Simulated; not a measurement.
Harmonic frequencies (cm⁻¹) at PBE0-D4/def2-TZVP from the program: 182, 317, 637, 675, 811, 3886.

Each molecule was computed in one conformer, which needn't be the lowest.

(1) Which molecule is it?
A. `F[CH]F`•
B. `[OH][Ga][F]`•
C. `[F][Ge]([F])[F]`•
D. `[SeH][SnH2]`•

## Answers

(1) B.

Wall-clock times of runs on species here: PBE0-D4/def2-TZVP vibrational analysis (4 runs), 24 to 50 s each. They ran on 2 threads (processor not recorded). Development build of the program.
